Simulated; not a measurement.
Ideal-gas functions of F₂HSSi, SMILES `F[SiH](F)[S]` radical at 800 K and 1 bar, from a frequency run at PBE0-D4/def2-TZVP.

Molar mass 99.16 g/mol, point group Cs (symmetry number 1), electronic degeneracy 2, moments of inertia 69.958, 151.367, 201.961 u Å². Harmonic wavenumbers (cm⁻¹, unscaled): 170, 257, 341, 506, 765, 810, 896, 960, 2278.

Use S(trans) = R[1.5 ln M + 2.5 ln T − 1.1517]; rotational temperatures θ = 24.2544 K / I; S(rot) = R[ln(√π/σ · √(T³/θAθBθC)) + 1.5]; for each mode x = 1.438777 ν̃/T, S = R[x/(eˣ − 1) − ln(1 − e⁻ˣ)] and H = RT x/(eˣ − 1); 1 cm⁻¹ = 0.0119627 kJ/mol; R = 8.31446 J/(mol·K).

Q: By hand: the entropy, in J/(mol·K).

A: Translation 186.7. Rotation: θ = 0.3467, 0.1602, 0.1201 K, giving 121.4. Vibration, mode by mode: 18.20, 14.80, 12.51, 9.38, 6.29, 5.88, 5.19, 4.74, 0.72, in all 77.7. Electronic 5.8. Sum 391.6 J/(mol·K).

Q: By hand: H − E and G − E in kJ/mol, counted from the electronic energy.

A: Zero-point energy ½ × 6983 × 0.0119627 = 41.8; thermal vibration 31.5; translation, rotation and pV give 4 RT = 26.6. H − E = 99.9 kJ/mol, and G − E = 99.9 − 800 × 391.6/1000 = -213.4 kJ/mol.

Vibration gives 20 % of the entropy.

Wall times of runs on this molecule (5 atoms): PBE0-D4/def2-TZVP vibrational analysis, 55 s; PBE0-D4/def2-TZVP relaxation, 60 s. They ran on 2 threads (processor not recorded). The program was a development build.
